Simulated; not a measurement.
## Molecular dynamics of FH2NSSi

The input (input.yaml):

```yaml
crystal:
  periodic: [false, false, false]
  atoms:
    - { symbol: "N", position_ang: [1.404487, 0.149181, -0.826732] }
    - { symbol: Si, position_ang: [0.299483, -0.377572, 0.237684] }
    - { symbol: F, position_ang: [0.757377, -1.61807, 1.266331] }
    - { symbol: S, position_ang: [-1.782798, -0.030782, 0.886371] }
    - { symbol: H, position_ang: [1.365058, 0.879965, -1.54368] }
    - { symbol: H, position_ang: [-2.043606, 0.997268, -0.019974] }
basis:
  gaussian: { orbitals: "6-31G" }
hamiltonian:
  xc: lda
md:
  timestep: 0.5
  n_steps: 400
  ensemble: nvt_nose_hoover
  temperature: 300.0
  initial_velocities: maxwell_boltzmann
  seed: 746880
  nose_hoover: { tau: 20.0, chain_length: 5 }
scf:
  lower_state_search: "off"
```

Command:

```bash
$ dft run input.yaml --threads 1 --pin off --max-ram 2048MiB --backend cpu --events-out ev --progress --plain --runs-dir out
```

It starts from a relaxed structure.

Output, in part (step lines, the closing report, with atoms numbered from 0):

```
md step     0: t =     0.00 fs  T =   300.0 K  F+E_penalty+E_count = -22850.87155561 eV  E_kin = 0.155112 eV  conserved = -22850.71644361 eV  (16 SCF iters)
md step     1: t =     0.50 fs  T =   298.9 K  F+E_penalty+E_count = -22850.87096415 eV  E_kin = 0.154546 eV  conserved = -22850.71641841 eV  (21 SCF iters)
md step     2: t =     1.00 fs  T =   295.8 K  F+E_penalty+E_count = -22850.86933711 eV  E_kin = 0.152954 eV  conserved = -22850.71638397 eV  (21 SCF iters)
md step     3: t =     1.50 fs  T =   291.7 K  F+E_penalty+E_count = -22850.86714736 eV  E_kin = 0.150797 eV  conserved = -22850.71635515 eV  (21 SCF iters)
md step     4: t =     2.00 fs  T =   287.2 K  F+E_penalty+E_count = -22850.86480064 eV  E_kin = 0.148470 eV  conserved = -22850.71634432 eV  (20 SCF iters)
md step     5: t =     2.50 fs  T =   282.6 K  F+E_penalty+E_count = -22850.86245151 eV  E_kin = 0.146127 eV  conserved = -22850.71635480 eV  (21 SCF iters)
md step     6: t =     3.00 fs  T =   277.8 K  F+E_penalty+E_count = -22850.85995435 eV  E_kin = 0.143633 eV  conserved = -22850.71637883 eV  (21 SCF iters)
md step     7: t =     3.50 fs  T =   272.1 K  F+E_penalty+E_count = -22850.85697821 eV  E_kin = 0.140673 eV  conserved = -22850.71640209 eV  (20 SCF iters)
[... lines left out ...]
md step   397: t =   198.50 fs  T =   390.2 K  F+E_penalty+E_count = -22850.81682242 eV  E_kin = 0.201758 eV  conserved = -22850.71641400 eV  (21 SCF iters)
md step   398: t =   199.00 fs  T =   394.1 K  F+E_penalty+E_count = -22850.81545325 eV  E_kin = 0.203765 eV  conserved = -22850.71644304 eV  (21 SCF iters)
md step   399: t =   199.50 fs  T =   395.8 K  F+E_penalty+E_count = -22850.81301886 eV  E_kin = 0.204639 eV  conserved = -22850.71646865 eV  (21 SCF iters)
md step   400: t =   200.00 fs  T =   394.6 K  F+E_penalty+E_count = -22850.80919528 eV  E_kin = 0.204045 eV  conserved = -22850.71647568 eV  (21 SCF iters)
Total energy: -22850.80922575 eV, -839.7517502116 hartree
Atom 0 at     1.019162     0.405187    -0.961058 Å, force     0.304150    -0.157759     0.347604 eV/Å
Atom 1 at     0.391144    -0.424654     0.291616 Å, force     0.179329    -0.550696     0.286019 eV/Å
Atom 2 at     0.631568    -1.720292     1.413779 Å, force     0.419649     0.704666    -0.771080 eV/Å
Atom 3 at    -1.644833    -0.027432     0.810555 Å, force    -0.704093     0.312646    -0.145828 eV/Å
Atom 4 at     1.961674     0.548901    -1.348647 Å, force    -0.206375    -0.233141     0.095910 eV/Å
Atom 5 at    -1.856513     0.902813    -0.218767 Å, force     0.007339    -0.075716     0.187375 eV/Å
Dipole moment:     0.189615     0.276507    -0.278370 e Å
```

The steps, from the saved trajectory:

```json
{"time (fs)": "0.0", "T (K)": "300", "potential energy less start (eV)": "0.000", "conserved less start (meV/atom)": "0.00"}
{"time (fs)": "6.5", "T (K)": "218", "potential energy less start (eV)": "0.043", "conserved less start (meV/atom)": "0.02"}
{"time (fs)": "13.0", "T (K)": "149", "potential energy less start (eV)": "0.085", "conserved less start (meV/atom)": "0.01"}
{"time (fs)": "19.5", "T (K)": "142", "potential energy less start (eV)": "0.103", "conserved less start (meV/atom)": "0.03"}
{"time (fs)": "26.0", "T (K)": "268", "potential energy less start (eV)": "0.074", "conserved less start (meV/atom)": "0.01"}
{"time (fs)": "32.5", "T (K)": "522", "potential energy less start (eV)": "0.021", "conserved less start (meV/atom)": "0.03"}
{"time (fs)": "39.0", "T (K)": "745", "potential energy less start (eV)": "-0.056", "conserved less start (meV/atom)": "0.01"}
{"time (fs)": "45.5", "T (K)": "547", "potential energy less start (eV)": "0.001", "conserved less start (meV/atom)": "-0.01"}
{"time (fs)": "52.0", "T (K)": "150", "potential energy less start (eV)": "0.177", "conserved less start (meV/atom)": "0.04"}
{"time (fs)": "58.5", "T (K)": "323", "potential energy less start (eV)": "0.084", "conserved less start (meV/atom)": "0.01"}
{"time (fs)": "65.0", "T (K)": "511", "potential energy less start (eV)": "-0.024", "conserved less start (meV/atom)": "-0.01"}
{"time (fs)": "71.5", "T (K)": "315", "potential energy less start (eV)": "0.043", "conserved less start (meV/atom)": "0.02"}
{"time (fs)": "78.0", "T (K)": "151", "potential energy less start (eV)": "0.107", "conserved less start (meV/atom)": "0.00"}
{"time (fs)": "84.5", "T (K)": "50", "potential energy less start (eV)": "0.156", "conserved less start (meV/atom)": "0.02"}
{"time (fs)": "91.0", "T (K)": "159", "potential energy less start (eV)": "0.105", "conserved less start (meV/atom)": "0.01"}
{"time (fs)": "97.5", "T (K)": "444", "potential energy less start (eV)": "-0.008", "conserved less start (meV/atom)": "0.00"}
{"time (fs)": "104.0", "T (K)": "626", "potential energy less start (eV)": "-0.062", "conserved less start (meV/atom)": "0.00"}
{"time (fs)": "110.5", "T (K)": "393", "potential energy less start (eV)": "0.046", "conserved less start (meV/atom)": "-0.01"}
{"time (fs)": "117.0", "T (K)": "145", "potential energy less start (eV)": "0.155", "conserved less start (meV/atom)": "0.02"}
{"time (fs)": "123.5", "T (K)": "317", "potential energy less start (eV)": "0.047", "conserved less start (meV/atom)": "0.01"}
{"time (fs)": "130.0", "T (K)": "346", "potential energy less start (eV)": "-0.027", "conserved less start (meV/atom)": "-0.01"}
{"time (fs)": "136.5", "T (K)": "169", "potential energy less start (eV)": "0.007", "conserved less start (meV/atom)": "0.00"}
{"time (fs)": "143.0", "T (K)": "90", "potential energy less start (eV)": "0.027", "conserved less start (meV/atom)": "0.00"}
{"time (fs)": "149.5", "T (K)": "60", "potential energy less start (eV)": "0.039", "conserved less start (meV/atom)": "-0.01"}
{"time (fs)": "156.0", "T (K)": "117", "potential energy less start (eV)": "0.012", "conserved less start (meV/atom)": "0.00"}
{"time (fs)": "162.5", "T (K)": "224", "potential energy less start (eV)": "-0.026", "conserved less start (meV/atom)": "-0.01"}
{"time (fs)": "169.0", "T (K)": "362", "potential energy less start (eV)": "-0.062", "conserved less start (meV/atom)": "0.00"}
{"time (fs)": "175.5", "T (K)": "387", "potential energy less start (eV)": "-0.038", "conserved less start (meV/atom)": "-0.01"}
{"time (fs)": "182.0", "T (K)": "250", "potential energy less start (eV)": "0.056", "conserved less start (meV/atom)": "0.01"}
{"time (fs)": "188.5", "T (K)": "184", "potential energy less start (eV)": "0.107", "conserved less start (meV/atom)": "0.02"}
{"time (fs)": "195.0", "T (K)": "324", "potential energy less start (eV)": "0.065", "conserved less start (meV/atom)": "0.00"}
```

The run went to its last step. The conserved energy stayed within 0.04 meV per atom of its start (net change -0.0053 meV per atom), so the integration is sound. A run of 0.2 ps of so small a system gives no equilibrium averages. Limits of this set-up: no polarisation functions.

The same pairs are bonded in the first frame and the last. Pairs count as bonded within 1.25 times the sum of covalent radii (0.12 Å more for H–H).

Last frame:

```xyz
6
Properties=species:S:1:pos:R:3
N 1.019 0.405 -0.961
Si 0.391 -0.425 0.292
F 0.632 -1.720 1.414
S -1.645 -0.027 0.811
H 1.962 0.549 -1.349
H -1.857 0.903 -0.219
```

Run time: 7.1 min on 1 thread of Arm Neoverse V1, with other jobs on the host, peak memory 0.081 GiB.
